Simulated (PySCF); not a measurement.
## Cu(THT)(OMe) (C[O][Cu]<-[S]1CCCC1, C5H11CuOS)

Geometry:
| atom | x (Å) | y (Å) | z (Å) |
| --- | --- | --- | --- |
| Cu1 | -0.201 | 1.093 | -0.994 |
| S2 | -0.131 | 0.962 | 1.159 |
| C3 | 1.397 | -0.054 | 1.430 |
| C4 | 0.937 | -1.456 | 1.808 |
| C5 | -0.398 | -1.690 | 1.109 |
| C6 | -1.241 | -0.476 | 1.449 |
| H7 | 1.974 | 0.428 | 2.217 |
| H8 | 1.965 | -0.045 | 0.503 |
| H9 | 1.683 | -2.193 | 1.512 |
| H10 | 0.796 | -1.522 | 2.889 |
| H11 | -0.252 | -1.742 | 0.027 |
| H12 | -0.877 | -2.608 | 1.447 |
| H13 | -2.126 | -0.365 | 0.829 |
| H14 | -1.519 | -0.460 | 2.503 |
| O15 | -0.254 | 0.986 | -2.737 |
| C16 | -0.406 | 2.060 | -3.594 |
| H17 | -1.348 | 2.606 | -3.423 |
| H18 | -0.417 | 1.688 | -4.628 |
| H19 | 0.419 | 2.787 | -3.507 |

Computed, not measured: GIAO B3LYP/def2-SVP (def2-TZVP on Cu) magnetisability, rotational g tensor and spin-rotation constants, non-relativistic, gas phase in PySCF. Geometry: GFN2-xTB.

Task: Give the nuclear spin-rotation constants along the inertial axes (H = +C I·J) beside the isotropic shieldings.

Result: Rotational constants 3.1285, 0.6689, 0.6548 GHz. A star marks the isotopologue with that one atom substituted, in its own axes.
| atom | isotope | Caa (kHz) | Cbb (kHz) | Ccc (kHz) | mean (kHz) | σ (ppm) |
| --- | --- | --- | --- | --- | --- | --- |
| Cu1 | 63Cu | 3.259 | 2.087 | 2.223 | 2.523 | 842.9 |
| H7 | 1H | -0.240 | -0.010 | -0.059 | -0.103 | 28.9 |
| H8 | 1H | -0.139 | -0.061 | -0.027 | -0.076 | 28.7 |
| H9 | 1H | -0.351 | -0.038 | -0.015 | -0.135 | 29.6 |
| H10 | 1H | -0.025 | -0.067 | -0.065 | -0.052 | 30.5 |
| H11 | 1H | -0.069 | -0.047 | -0.064 | -0.060 | 29.7 |
| H12 | 1H | -0.185 | -0.031 | -0.058 | -0.091 | 29.7 |
| H13 | 1H | -0.177 | -0.064 | -0.021 | -0.087 | 29.0 |
| H14 | 1H | -0.053 | -0.062 | -0.052 | -0.056 | 29.4 |
| H17 | 1H | -0.310 | -0.048 | 0.031 | -0.109 | 27.5 |
| H18 | 1H | -0.130 | -0.003 | -0.054 | -0.062 | 27.8 |
| H19 | 1H | -0.315 | -0.004 | -0.011 | -0.110 | 27.5 |
| S2 | 33S* | 0.919 | 0.165 | 0.097 | 0.394 | 557.5 |
| C3 | 13C* | 0.550 | 0.118 | 0.093 | 0.254 | 151.8 |
| C4 | 13C* | 0.483 | 0.103 | 0.092 | 0.226 | 161.6 |
| O15 | 17O* | -0.278 | -0.030 | -0.023 | -0.110 | 329.0 |
| C16 | 13C* | 0.438 | 0.144 | 0.149 | 0.244 | 132.5 |

For the geometry as given, no vibrational averaging.

The PySCF run behind this (19 atoms in its input) needed 54 s on one thread of Arm Neoverse V2, with a peak memory of 1.3 GiB. The host was shared, so the time is rough.
